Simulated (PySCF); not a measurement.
Two species compared at the same levels of theory.

First species: C5H4O3.
SMILES with atom numbers: `[O:1]=[CH:2][C@@H:3]1[CH:4]=[CH:5][O:6][C:7]1=[O:8]` (hydrogens: H9 on C2; H10 on C3; H11 on C4; H12 on C5)

Second species: C2H8FNSi.
Atom-mapped SMILES: `[CH3:1][Si:2]([CH3:3])([NH2:4])[F:5]` (hydrogens: H6, H7, H8 on C1; H9, H10, H11 on C3; H12, H13 on N4)

Levels: PBE0/def2-SVPD for dipole moment, HOMO energy, LUMO energy, HOMO–LUMO gap, static isotropic polarisability and electronic spatial extent ⟨r²⟩ about the centre of nuclear charge; TDDFT PBE0/def2-SVPD for lowest singlet excitation; TDA PBE0/def2-SVPD for lowest triplet excitation (Tamm–Dancoff); GFN2-xTB for rotational constant A and rotational constant C. Geometries: GFN2-xTB. Each structure is a single optimised conformer of the isolated species, non-relativistic unless stated; the electronic structure was computed with PySCF and density fitting.

The conformers computed, where there is a choice (atom-mapped SMILES and torsion angles):
- `[O:1]=[CH:2][C@@H:3]1[CH:4]=[CH:5][O:6][C:7]1=[O:8]`: O1–C2–C3–C4 -5°
- `[CH3:1][Si:2]([CH3:3])([NH2:4])[F:5]`: H–N4–Si2–C1 70°, H–N4–Si2–C1 -71°

```tsv
property	column X	column Y
dipole moment	3.13 D	2.45 D
HOMO energy	-7.71 eV	-7.45 eV
LUMO energy	-1.51 eV	0.36 eV
HOMO–LUMO gap	6.20 eV	7.81 eV
lowest singlet excitation	4.32 eV	6.56 eV
lowest triplet excitation (Tamm–Dancoff)	3.68 eV	6.22 eV
static isotropic polarisability	62.8 au	58.3 au
electronic spatial extent ⟨r²⟩ about the centre of nuclear charge	807 bohr²	573 bohr²
rotational constant A	3.309 GHz	3.549 GHz
rotational constant C	1.455 GHz	3.095 GHz
```

Which column belongs to which species?

Column X is the first species and column Y the second. The first has 12 atoms and 58 electrons, the second 13 and 50.

How does each property change from the first species to the second?

dipole moment -0.68 D; HOMO energy +0.26 eV; LUMO energy +1.87 eV; HOMO–LUMO gap +1.61 eV; lowest singlet excitation +2.24 eV; lowest triplet excitation (Tamm–Dancoff) +2.54 eV; static isotropic polarisability -4.5 au; electronic spatial extent ⟨r²⟩ about the centre of nuclear charge -234 bohr²; rotational constant A +0.240 GHz; rotational constant C +1.640 GHz.

On the first: In atomic units the dipole is 1.23 e·bohr (1 au = 2.5417 D). S1 lies 1.88 eV below the HOMO–LUMO gap; its leading configuration is HOMO−1→LUMO, weight 0.47, beside HOMO→LUMO, weight 0.36.

On the second: The polarisability is 8.63 Å³ as a volume (1 au = 0.148185 Å³), or 1.17 au for each of the 50 electrons. The vertical singlet–triplet gap S1 − T1 is 0.34 eV (TDDFT singlet less Tamm–Dancoff triplet; S1: HOMO→LUMO, weight 0.94; T1: HOMO→LUMO, weight 0.85).

Cost: of two timed runs behind this (TDDFT PBE0/def2-SVPD; inputs of 12 to 13 atoms), the shorter needed 18 s of wall time and the longer 67 s, on one thread of AMD EPYC or Arm Neoverse V2. The hosts were shared, so the times are rough.
